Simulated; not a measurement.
Reactions of FH3O2Si, SMILES `O[SiH](O)F`.

Program: an electronic-structure code. Geometries: PBE0-D4/def2-TZVP. ΔE: electronic, gas phase. CCSD(T)/CBS is the MP2 limit (def2-TZVPP, def2-QZVPP) plus CCSD(T) − MP2 in def2-TZVPP, frozen cores. This one scheme is used for every species. DFT in def2-TZVPP. For Br, Ge, Se outer-core shells are correlated without core-valence functions, which leaves a few kJ/mol of doubt a bond. Scalar relativity is left out up to krypton. One conformer a species, not always the lowest.

| reaction | MP2/CBS(def2) (kJ/mol) | B2PLYP (kJ/mol) | CCSD/CBS(def2) (kJ/mol) | CCSD(T)/CBS(def2) (kJ/mol) |
| --- | --- | --- | --- | --- |
| `O[SiH](O)F` + `CC[SiH](O)F` → `O[Si@H](F)C[Si@H](O)F` + CH₃OH | 143 | 139 | 140 | 137 |
| `O[SiH](O)F` + `BCB(C)O` → `BC[SiH](O)F` + `CB(O)O` | -3 | -7 | -5 | -5 |
| `O[SiH](O)F` + `[F][Ge@H]1[NH][C@@H]1S` → `O[SiH](O)S` + `F[C@@H]1[NH][Ge@@H]1[F]` | 142 | 127 | 135 | 133 |
| `O[SiH](O)F` + `O[SiH](O)[O][GeH3]` → `O[SiH](F)[O][GeH3]` + `O[SiH](O)O` | -3 | -3 | -3 | -3 |
| `O[SiH](O)F` + `N[SiH]([SiH3])Br` → `N[Si](O)(O)F` + `[SiH3][SiH2]Br` | -10 | -12 | -15 | -13 |
| `O[SiH](O)F` + `C[SiH](F)N[SiH3]` → `C[SiH](F)N[SiH](O)O` + `F[SiH3]` | 7 | 8 | 8 | 7 |
| `O[SiH](O)F` + `C=C(Cl)[SiH2][SiH3]` → `O[SiH](F)[SiH2][SiH3]` + `C=C(O)Cl` | 209 | 191 | 200 | 198 |
| `O[SiH](O)F` + `C[Se]C` → `C[Se][SiH](O)F` + CH₃OH | 118 | 115 | 115 | 113 |
| `O[SiH](O)F` + `CN([SiH3])[SiH2]F` → `CN([SiH3])[SiH](O)O` + `F[SiH2]F` | 15 | 17 | 16 | 15 |
| `O[SiH](O)F` + `[SiH3]C#[C][GeH3]` → `O[SiH](O)C#[C][GeH3]` + `F[SiH3]` | 29 | 30 | 31 | 30 |

Largest T1 diagnostic: 0.013, for `F[C@@H]1[NH][Ge@@H]1[F]`.

Wall times of runs on species here (5 to 15 atoms): PBE0-D4/def2-TZVPP single point (29 runs), 0.55 to 6 s each on 2 to 4 threads, plus one NVIDIA H100 GPU for 4 of the runs; PBE0-D4/def2-TZVP vibrational analysis (19 runs), 4.1 s to 3.3 min each on 2 to 4 threads. They ran on various AMD EPYC, Arm Neoverse and Intel Xeon processors (where recorded). Some hosts and some GPUs were shared with other jobs. The program was a development build.
